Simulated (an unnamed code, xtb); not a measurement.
One start relaxed at several levels (xtb for GFN2-xTB, else the unnamed code in def2-TZVP; the unnamed code runs restricted): VF5, start shape: square pyramidal.

```xyz
6

V     -0.0179    -0.0379    -0.0399
F      0.6182     1.3104     1.3793
F     -0.2563     1.1630    -1.6944
F     -2.0619     0.0287     0.1924
F     -0.0438    -1.7993     1.0246
F      1.7617    -0.6650    -0.8622
```
Charge 0, spin multiplicity 1.

The start has about C4v symmetry, which a relaxation tends to keep; saddle points are then followed down their imaginary modes, and whether a run stops on one can hang on numerical noise. Bonds are judged by distance (1.2 times the sum of covalent radii, 1.32 for bridging hydrogen, 1.5 where pieces are held stiffly; atoms across a flat four-ring of two O, N, S or halogen bridges, and doubly bridged s-block atoms, are not joined).

```
level                      first stationary point  lowering from it (kcal/mol)                   final structure  point group   F–V bonds (Å)  lowest mode (cm⁻¹)  rough cost (core-s, shared machine)
-------------------  ----------------------------  ---------------------------  --------------------------------  -----------  --------------  ------------------  -----------------------------------
GFN2-xTB             first-order saddle, 96i cm⁻¹                          2.6  same bonds, trigonal bipyramidal          D3h  1.643 to 1.651                 121                                    -
B3LYP (VWN5)-D3(BJ)  first-order saddle, 74i cm⁻¹                          1.9  same bonds, trigonal bipyramidal          D3h  1.709 to 1.747                 112                                  400
```
